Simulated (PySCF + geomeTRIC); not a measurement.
Caution, from a PySCF single point (TPSSh-D3(BJ)/def2-TZVP) at this geometry: the unrestricted state is spin-contaminated.  The multiplicity is imposed and other spin states were not computed.

These are BP86-D3(BJ)/def2-SVP in PySCF + geomeTRIC values and carry that method's errors. fastk is a local helper that only speeds up exchange builds. No frequencies were computed at this level.

```python
import json, numpy as np
from pyscf import gto, dft
from fastk import lowrank_exchange
atoms = """
Ru    -0.026729     0.083677     0.026919
Cl    -0.650464     1.980960     0.592523
Cl    -1.295820    -1.545300    -0.497688
Cl     1.990640    -0.578681    -0.139596
"""
def scf(charge, spin, dm0=None):
    mol = gto.M(atom=atoms, basis='def2-svp', ecp={'Ru': 'def2-svp'}, charge=charge, spin=spin, verbose=3, max_memory=5040)
    mf = dft.KS(mol, xc='bp86').density_fit(auxbasis="def2-universal-jkfit")
    mf.disp = 'd3bj'
    mf.grids.level = 3
    mf.conv_tol = 1e-8
    mf.max_cycle = 120
    mf.level_shift = 0.25
    mf.kernel(dm0)
    if not mf.converged:
        mf = mf.newton().run(mf.mo_coeff, mf.mo_occ).undo_soscf()
    return mf
mf = scf(0, 1)
lowrank_exchange(mf)  # same exchange matrices as the stock routine, built faster for response steps
mo, _, stable, _ = mf.stability(return_status=True)
if not stable:
    mf.kernel(mf.make_rdm1(mo, mf.mo_occ))
del mf.get_jk
from pyscf.geomopt.geometric_solver import kernel as optimize
path = []
done, mol = optimize(mf, maxsteps=120, assert_convergence=False, callback=lambda env: path.append((env["energy"], bool(env["g_scanner"].converged))))
res = dict(converged=bool(done and path[-1][1]), energy=path[-1][0], path=[e for e, c in path], xyz=mol.atom_coords(unit="Angstrom").tolist(), nao=mol.nao)
json.dump(res, open("result.json", "w"))
```

Output:

```
converged SCF energy = -1475.35800562307  <S^2> = 1.0981777  2S+1 = 2.3222211
<class 'pyscf.df.df_jk.DFUKS'> wavefunction has an internal instability
converged SCF energy = -1475.35900001423  <S^2> = 1.3152395  2S+1 = 2.5021906
Geometry optimization cycle 1
converged SCF energy = -1475.35900004423  <S^2> = 1.3154468  2S+1 = 2.5023563
cycle 1: E = -1475.35900004  dE = -1475.36  norm(grad) = 0.0682862
Geometry optimization cycle 2
converged SCF energy = -1475.36806721459  <S^2> = 1.4510978  2S+1 = 2.6085228
cycle 2: E = -1475.36806721  dE = -0.00906717  norm(grad) = 0.011088
Geometry optimization cycle 3
converged SCF energy = -1475.36843151628  <S^2> = 1.4850344  2S+1 = 2.6344141
cycle 3: E = -1475.36843152  dE = -0.000364302  norm(grad) = 0.00307695
Geometry optimization cycle 4
converged SCF energy = -1475.36850870288  <S^2> = 1.5090571  2S+1 = 2.652589
cycle 4: E = -1475.3685087  dE = -7.71866e-05  norm(grad) = 0.000970008
Geometry optimization cycle 5
converged SCF energy = -1475.36852160053  <S^2> = 1.5182593  2S+1 = 2.6595182
cycle 5: E = -1475.3685216  dE = -1.28977e-05  norm(grad) = 0.000945594
Geometry optimization cycle 6
converged SCF energy = -1475.36852800005  <S^2> = 1.5236575  2S+1 = 2.6635747
cycle 6: E = -1475.368528  dE = -6.39952e-06  norm(grad) = 0.000569723
Geometry optimization cycle 7
converged SCF energy = -1475.36853440496  <S^2> = 1.5274887  2S+1 = 2.6664498
cycle 7: E = -1475.3685344  dE = -6.40491e-06  norm(grad) = 0.000857336
Geometry optimization cycle 8
converged SCF energy = -1475.36855789502  <S^2> = 1.5434152  2S+1 = 2.6783691
cycle 8: E = -1475.3685579  dE = -2.34901e-05  norm(grad) = 0.00374704
Geometry optimization cycle 9
converged SCF energy = -1475.36859347027  <S^2> = 1.5535013  2S+1 = 2.68589
cycle 9: E = -1475.36859347  dE = -3.55752e-05  norm(grad) = 0.00532491
Geometry optimization cycle 10
converged SCF energy = -1475.36830556945  <S^2> = 1.6133262  2S+1 = 2.7300741
cycle 10: E = -1475.36830557  dE = 0.000287901  norm(grad) = 0.0119344
Geometry optimization cycle 11
converged SCF energy = -1475.36869938968  <S^2> = 1.5807676  2S+1 = 2.7061172
cycle 11: E = -1475.36869939  dE = -0.00039382  norm(grad) = 0.00794806
Geometry optimization cycle 12
converged SCF energy = -1475.36884515151  <S^2> = 1.5719596  2S+1 = 2.6995997
cycle 12: E = -1475.36884515  dE = -0.000145762  norm(grad) = 0.00552019
Geometry optimization cycle 13
converged SCF energy = -1475.3689105992  <S^2> = 1.5812847  2S+1 = 2.7064994
cycle 13: E = -1475.3689106  dE = -6.54477e-05  norm(grad) = 0.00158203
Geometry optimization cycle 14
converged SCF energy = -1475.36891408728  <S^2> = 1.5756307  2S+1 = 2.702318
cycle 14: E = -1475.36891409  dE = -3.48808e-06  norm(grad) = 0.000737337
Geometry optimization cycle 15
converged SCF energy = -1475.36892049055  <S^2> = 1.5807439  2S+1 = 2.7060997
cycle 15: E = -1475.36892049  dE = -6.40327e-06  norm(grad) = 0.000319248
Geometry optimization cycle 16
converged SCF energy = -1475.36892222983  <S^2> = 1.5823132  2S+1 = 2.7072592
cycle 16: E = -1475.36892223  dE = -1.73928e-06  norm(grad) = 0.000197901
Geometry optimization cycle 17
converged SCF energy = -1475.36892485574  <S^2> = 1.5835523  2S+1 = 2.7081745
cycle 17: E = -1475.36892486  dE = -2.6259e-06  norm(grad) = 0.000132265
Geometry optimization cycle 18
converged SCF energy = -1475.3689269415  <S^2> = 1.585053  2S+1 = 2.7092826
cycle 18: E = -1475.36892694  dE = -2.08576e-06  norm(grad) = 0.000161097
Geometry optimization cycle 19
converged SCF energy = -1475.36892782308  <S^2> = 1.5857993  2S+1 = 2.7098334
cycle 19: E = -1475.36892782  dE = -8.81581e-07  norm(grad) = 0.000128845
Geometry optimization cycle 20
converged SCF energy = -1475.3689279812  <S^2> = 1.5858039  2S+1 = 2.7098368
cycle 20: E = -1475.36892798  dE = -1.58115e-07  norm(grad) = 9.03359e-05
<class 'geometric.internal.Distance'> : 3
<class 'geometric.internal.Angle'> : 2
<class 'geometric.internal.OutOfPlane'> : 1
<class 'geometric.internal.TranslationX'> : 1
<class 'geometric.internal.TranslationY'> : 1
<class 'geometric.internal.TranslationZ'> : 1
<class 'geometric.internal.RotationA'> : 1
<class 'geometric.internal.RotationB'> : 1
<class 'geometric.internal.RotationC'> : 1
Step    0 : Gradient = 3.414e-02/5.215e-02 (rms/max) Energy = -1475.3590000442
Step    1 : Displace = 6.723e-02/9.210e-02 (rms/max) Trust = 1.000e-01 (=) Grad = 5.544e-03/9.290e-03 (rms/max) E (change) = -1475.3680672146 (-9.067e-03) Quality = 1.089
Step    2 : Displace = 2.055e-02/2.923e-02 (rms/max) Trust = 1.414e-01 (+) Grad = 1.538e-03/2.560e-03 (rms/max) E (change) = -1475.3684315163 (-3.643e-04) Quality = 1.318
Step    3 : Displace = 1.859e-02/2.381e-02 (rms/max) Trust = 2.000e-01 (+) Grad = 4.850e-04/6.194e-04 (rms/max) E (change) = -1475.3685087029 (-7.719e-05) Quality = 1.195
Step    4 : Displace = 9.525e-03/1.228e-02 (rms/max) Trust = 2.828e-01 (+) Grad = 4.728e-04/7.147e-04 (rms/max) E (change) = -1475.3685216005 (-1.290e-05) Quality = 1.303
Step    5 : Displace = 8.049e-03/9.601e-03 (rms/max) Trust = 3.000e-01 (+) Grad = 2.849e-04/3.800e-04 (rms/max) E (change) = -1475.3685280000 (-6.400e-06) Quality = 1.191
Step    6 : Displace = 8.584e-03/9.651e-03 (rms/max) Trust = 3.000e-01 (=) Grad = 4.287e-04/5.623e-04 (rms/max) E (change) = -1475.3685344050 (-6.405e-06) Quality = 1.382
Step    7 : Displace = 3.757e-02/4.379e-02 (rms/max) Trust = 3.000e-01 (=) Grad = 1.874e-03/2.680e-03 (rms/max) E (change) = -1475.3685578950 (-2.349e-05) Quality = 1.146
Step    8 : Displace = 2.730e-02/3.274e-02 (rms/max) Trust = 3.000e-01 (=) Grad = 2.662e-03/3.833e-03 (rms/max) E (change) = -1475.3685934703 (-3.558e-05) Quality = 1.851
Step    9 : Displace = 1.436e-01/1.760e-01 (rms/max) Trust = 3.000e-01 (=) Grad = 5.967e-03/8.179e-03 (rms/max) E (change) = -1475.3683055694 (+2.879e-04) Quality = -1.962
Step   10 : Displace = 7.227e-02/8.765e-02 (rms/max) Trust = 7.181e-02 (x) Grad = 3.974e-03/5.804e-03 (rms/max) E (change) = -1475.3686993897 (-1.059e-04) Quality = 0.897
Step   11 : Displace = 2.167e-02/2.753e-02 (rms/max) Trust = 1.015e-01 (+) Grad = 2.760e-03/4.219e-03 (rms/max) E (change) = -1475.3688451515 (-1.458e-04) Quality = 1.433
Step   12 : Displace = 2.280e-02/3.016e-02 (rms/max) Trust = 1.436e-01 (+) Grad = 7.910e-04/1.290e-03 (rms/max) E (change) = -1475.3689105992 (-6.545e-05) Quality = 1.117
Step   13 : Displace = 1.529e-02/1.790e-02 (rms/max) Trust = 2.031e-01 (+) Grad = 3.687e-04/5.281e-04 (rms/max) E (change) = -1475.3689140873 (-3.488e-06) Quality = 0.341
Step   14 : Displace = 9.597e-03/1.202e-02 (rms/max) Trust = 2.031e-01 (=) Grad = 1.596e-04/1.980e-04 (rms/max) E (change) = -1475.3689204906 (-6.403e-06) Quality = 1.180
Step   15 : Displace = 3.337e-03/3.902e-03 (rms/max) Trust = 2.872e-01 (+) Grad = 9.895e-05/1.654e-04 (rms/max) E (change) = -1475.3689222298 (-1.739e-06) Quality = 1.546
Step   16 : Displace = 4.089e-03/6.815e-03 (rms/max) Trust = 3.000e-01 (+) Grad = 6.613e-05/7.703e-05 (rms/max) E (change) = -1475.3689248557 (-2.626e-06) Quality = 2.157
Step   17 : Displace = 5.908e-03/9.822e-03 (rms/max) Trust = 3.000e-01 (=) Grad = 8.055e-05/1.011e-04 (rms/max) E (change) = -1475.3689269415 (-2.086e-06) Quality = 1.710
Step   18 : Displace = 1.805e-03/2.986e-03 (rms/max) Trust = 3.000e-01 (=) Grad = 6.442e-05/7.725e-05 (rms/max) E (change) = -1475.3689278231 (-8.816e-07) Quality = 2.285
Step   19 : Displace = 4.650e-04/7.779e-04 (rms/max) Trust = 3.000e-01 (=) Grad = 4.517e-05/6.293e-05 (rms/max) E (change) = -1475.3689279812 (-1.581e-07) Quality = 0.584
Converged! =D
```

Cost: very roughly 19 core-minutes.
